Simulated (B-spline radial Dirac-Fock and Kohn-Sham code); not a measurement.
## Dipole and non-dipole photoemission parameters of Fr 5p3/2

System: atomic francium, configuration [Rn] 7s1; threshold 140.0 eV (tabulated edge). Level of theory: Dirac-Hartree-Slater photoionisation with a Latter tail; cross sections with all multipoles, angular parameters from the dipole term and its interference with E2; a radial B-spline solver.

```
hν (eV)  σ (kb)       β       γ       δ
    150     490   0.506  -0.481   0.113
    159     417   0.289   0.104   0.013
    172     350  -0.012   0.361  -0.040
    224     236  -0.425   0.093  -0.007
    251     207  -0.377  -0.027   0.018
    276     188  -0.283  -0.081   0.033
    303     171  -0.162  -0.099   0.044
    326     160  -0.055  -0.094   0.049
    600       ?       ?       ?       ?
    735    65.3   0.959   0.279   0.029
    800    58.4   1.031   0.302   0.025
    846    54.1   1.077   0.313   0.022
   1740    18.8   1.495   0.215  -0.003
   1820    17.4   1.513   0.198  -0.003
   1930    15.9   1.535   0.175  -0.004
   2360    11.3   1.603   0.093  -0.004
 2984.4    7.52   1.665   0.008  -0.001
   3080    7.11   1.673  -0.002  -0.001
   3150    6.82   1.678  -0.008  -0.001
   4000    4.38   1.722  -0.050   0.004
   4920    2.93   1.749  -0.037   0.008
   6000    1.96   1.765   0.026   0.012
   6730    1.54   1.770   0.088   0.015
```

Task: Give the values at 600 eV.

Result: σ = 83.9 kb, β = 0.759, γ = 0.197, δ = 0.041.

Values without a named source are computed, but for edge energies of neutral atoms, which are taken from tables.
